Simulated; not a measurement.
All-electron atom: At13+ in [Xe] 4f14 5d4 (the NIST ground configuration). Calculated with a radial shooting solver on a logarithmic mesh with Libxc functionals: scalar-relativistic Kohn-Sham, PBEsol, spin-polarised, spherical densities, finite nucleus; open shells are filled with parallel spins first (spin-orbit coupling, left out, can overturn this in heavy ions); Fermi nuclear charge, rms radius 5.5391 fm.

Unscreened Slater integrals over Kohn-Sham orbitals (eV). They are taken over the spin-up orbitals.

integral,value
"F0(5d,5d)",25.049
"F2(5d,5d)",13.472
"F4(5d,5d)",9.2526
"F0(5d,5p)",26.643
"F2(5d,5p)",14.112
"G1(5d,5p)",17.565
"G3(5d,5p)",11.154
"F0(5d,5s)",27.656
"G2(5d,5s)",12.505
"F0(5d,4f)",31.402
"F2(5d,4f)",8.8132
"F4(5d,4f)",4.3609
"G1(5d,4f)",2.6864
"G3(5d,4f)",2.7655
"G5(5d,4f)",2.2907
"F0(5p,5p)",28.717
"F2(5p,5p)",15.619
"F0(5p,5s)",30.099
"G1(5p,5s)",20.252
"F0(5p,4f)",35.143
"F2(5p,4f)",11.227
"G2(5p,4f)",3.7707
"G4(5p,4f)",3.3782
"F0(5s,5s)",31.805
"F0(5s,4f)",38.201
"G3(5s,4f)",4.7439
"F0(4f,4f)",59.805
"F2(4f,4f)",30.423
"F4(4f,4f)",19.541
"F6(4f,4f)",14.196

Derived for the open shells (J is the average intra-shell exchange parameter used in DFT+U). 5d: Racah B = F2/49 - 5 F4/441 = 0.1700 eV, C = 35 F4/441 = 0.7343 eV, C/B = 4.32, F4/F2 = 0.687, J = (F2 + F4)/14 = 1.623 eV.

Cost: the run behind this took 0.32 s of wall time on one thread (processor not recorded).
